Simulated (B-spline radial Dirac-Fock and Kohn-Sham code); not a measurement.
**Mc: non-radiative channels of the 3s vacancy**

System: the free moscovium atom, configuration [Rn] 5f14 6d10 7s2 7p3 (predicted ground configuration).

Method: one-electron (LDA, Dirac) transition rates at Dirac-Fock energies. Computed with a B-spline atomic structure program. Kinetic energies are configuration averages from the vacuum level; the two-hole energies are estimated from single-hole states.

```
transition  kinetic energy (eV)  width (meV)  share (%)
   M1-M3N1                110.3          804        3.8
   M1-M2O4                128.0          285        1.3
   M1-M2O5                165.0          333        1.6
   M1-M3N2                370.3          968        4.5
   M1-M4N1                932.2          606        2.8
   M1-M3N3               1267.1          215        1.0
   M1-M5N1               1431.7          772        3.6
   M1-M3N4               1669.5          233        1.1
   M1-M3N5               1811.2          724        3.4
   M1-M4N3               2088.6          371        1.7
   M1-M3N6               2340.3         3750       17.6
   M1-M3N7               2383.2         4190       19.6
   M1-M5N3               2588.2          336        1.6
   M1-M3O1               2619.2          210        1.0
   M1-M3O2               2739.8          254        1.2
   M1-M5N5               3134.5          218        1.0
   M1-M4N6               3167.7          205        1.0
   M1-M4N7               3206.2          230        1.1
   M1-M3O5               3215.5          181        0.8
   M1-M3O6               3433.3          586        2.8
   M1-M3O7               3441.9          647        3.0
   M1-M5N6               3662.9          305        1.4
   M1-M5N7               3707.3          380        1.8
   M1-N1N5               6408.8          229        1.1
```

Coster-Kronig rates are the weakest part of this model and often come out 1.5 to 2.5 times too large. The listed channels hold 80 % of the non-radiative rate. Summed by principal shells, of 21.3 eV in all: MMN 69.9 %, MMO 16.4 %, MNN 6.9 %, MMP 3.0 %, MNO 2.8 %, MNP 0.4 %.
